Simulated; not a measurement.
`F[C]1=C([SiH3])[CH2][AlH]1`, relaxed with RKS PBE0-D4/def2-TZVP in the Gaussian-basis code of the program from a PBE-D4/def2-SVP geometry. The force threshold is 0.005 eV/Å; the program also tests the step.

The species carries charge 0 and has multiplicity 1.

Start:

```xyz
12

F    -1.782   -1.474   -0.937
C    -1.203   -0.277   -0.750
C    -0.055   -0.111   -0.017
Si    0.883   -1.523    0.833
C     0.363    1.370    0.019
Al   -1.262    1.642   -1.104
H     2.075   -0.953    1.551
H     0.007   -2.232    1.830
H     1.362   -2.534   -0.175
H     0.384    1.792    1.046
H     1.363    1.551   -0.430
H    -2.135    2.749   -1.866
```

Q: How much energy does the relaxation release, and in how many steps? (Estimate.)

A: Computed: 0.09 eV, in 26 steps, 2 of them rejected.

Q: Which bonds change most? (Estimate.)

A: Computed: C5–Al6 from 1.993 to 1.966 Å; C3–Si4 from 1.897 to 1.870 Å; C2–Al6 from 1.952 to 1.928 Å.

Q: Give the relaxed structure. (Estimate.)

A: The calculation gave: 
```xyz
12

F    -2.122   -1.297   -0.403
C    -1.364   -0.201   -0.475
C    -0.103   -0.138    0.002
Si    0.866   -1.494    0.849
C     0.494    1.256   -0.237
Al   -1.257    1.637   -1.046
H     1.262   -1.023    2.204
H     0.085   -2.750    0.968
H     2.109   -1.751    0.073
H     0.771    1.761    0.692
H     1.379    1.231   -0.878
H    -2.119    2.768   -1.749
```

Wall time of a run on this molecule (12 atoms): PBE0-D4/def2-TZVP relaxation, 2 min. It ran on 4 threads of Arm Neoverse V2. The host was shared, and the program was a development build.
